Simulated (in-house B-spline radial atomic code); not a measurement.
Whole-atom quantities along the 78-electron series, configuration [Xe] 4f14 5d10. Breit and QED terms are first order and not part of the total energy; the density at the nucleus is averaged over the nuclear charge. Computed with a radial B-spline atomic code at the basis-set limit: Dirac-Hartree-Fock, average of the configuration, finite nuclei.

```csv
ion,Z,E/Z² (Eh),Σ<r²> (bohr²),n(0)/Z³ (bohr⁻³),Lamb diamagnetic shielding (ppm),repulsion over attraction,Breit energy (eV),self-energy (eV),vacuum polarisation (eV),Dirac less non-relativistic energy (Eh)
Au+,79,-3.05,47.487,3.9448,10767.3,0.14684,577,491.72,-95.281,-1170.09
Hg2+,80,-3.07,41.512,4.1089,10985.7,0.14578,603.2,516.88,-101.63,-1239.72
Tl3+,81,?,?,?,?,?,?,?,?,?
Pb4+,82,-3.1098,33.767,4.4709,11428.1,0.14346,658.31,570.6,-115.55,-1389.4
Bi5+,83,-3.1297,30.986,4.6667,11652.8,0.14223,687.27,599.25,-123.17,-1469.72
Po6+,84,-3.1495,28.645,4.8646,11879.9,0.14097,717.2,629.16,-131.25,-1553.85
At7+,85,-3.1694,26.634,5.1014,12109.8,0.13968,748.14,660.39,-139.9,-1642.15
Rn8+,86,-3.1892,24.878,5.2726,12342,0.13837,780.05,692.96,-148.93,-1734.2
Fr9+,87,-3.209,23.328,5.5214,12577.8,0.13705,813.05,726.99,-158.67,-1830.97
Ra10+,88,-3.2288,21.945,5.7738,12816.6,0.1357,847.12,762.54,-169,-1932.21
Ac11+,89,-3.2487,20.703,6.0838,13059.1,0.13435,882.33,799.69,-180.1,-2038.43
Th12+,90,-3.2685,19.579,6.3162,13304.3,0.13299,918.61,838.47,-191.67,-2149.02
Pa13+,91,-3.2885,18.557,6.6858,13554.3,0.13161,956.15,879.05,-204.31,-2265.48
U14+,92,-3.3083,17.622,6.9173,13806.7,0.13025,994.78,921.43,-217.33,-2386.29
Np15+,93,-3.3284,16.764,7.3533,14065,0.12885,1034.79,965.84,-231.74,-2513.89
Pu16+,94,-3.3483,15.973,7.6165,14325.6,0.12748,1075.94,1012.26,-246.49,-2646
Am17+,95,-3.3684,15.242,8.0061,14591.7,0.12609,1118.48,1060.86,-262.55,-2784.86
Cm18+,96,?,?,?,?,?,?,?,?,?
Bk19+,97,-3.409,13.933,8.969,15139.6,0.12329,1207.79,1164.84,-298.32,-3082.65
Cf20+,98,-3.4294,13.345,9.4282,15420.5,0.12189,1254.54,1220.34,-317.79,-3241.28
Es21+,99,-3.4499,12.796,9.9405,15707.3,0.12049,1302.81,1278.36,-338.67,-3407.26
Fm22+,100,-3.4705,12.281,10.453,15999.4,0.11909,1352.61,1339.04,-360.84,-3580.5
Md23+,101,?,?,?,?,?,?,?,?,?
No24+,102,-3.5121,11.344,11.656,16603.1,0.11628,1457.12,1469.14,-410.16,-3951.39
```

Problem. Fill in the row of Tl3+.

Solution. E/Z² (Eh): -3.0899; Σ<r²> (bohr²): 37.167; n(0)/Z³ (bohr⁻³): 4.2874; Lamb diamagnetic shielding (ppm): 11205.9; repulsion over attraction: 0.14465; Breit energy (eV): 630.3; self-energy (eV): 543.16; vacuum polarisation (eV): -108.38; Dirac less non-relativistic energy (Eh): -1312.79.

Problem. Fill in the row of Cm18+.

Solution. E/Z² (Eh): -3.3887; Σ<r²> (bohr²): 14.564; n(0)/Z³ (bohr⁻³): 8.5107; Lamb diamagnetic shielding (ppm): 14863.5; repulsion over attraction: 0.12468; Breit energy (eV): 1162.46; self-energy (eV): 1111.71; vacuum polarisation (eV): -279.98; Dirac less non-relativistic energy (Eh): -2930.71.

Problem. Fill in the row of Md23+.

Solution. E/Z² (Eh): -3.4912; Σ<r²> (bohr²): 11.798; n(0)/Z³ (bohr⁻³): 11.035; Lamb diamagnetic shielding (ppm): 16298; repulsion over attraction: 0.11768; Breit energy (eV): 1404.03; self-energy (eV): 1402.57; vacuum polarisation (eV): -384.67; Dirac less non-relativistic energy (Eh): -3761.84.

Problem. With what power of Z does the column «self-energy (eV)» change over this range?

Solution. A fit of the logarithm of its size against log Z from Z = 79 to 102 has slope 4.28. One-loop self-energy scales as Z⁴F(Zα), where F varies slowly.

Time and hardware: 48 timed runs behind this needed 0.06 to 2.4 s of wall time each (median 0.42 s), on one thread (processor not recorded).
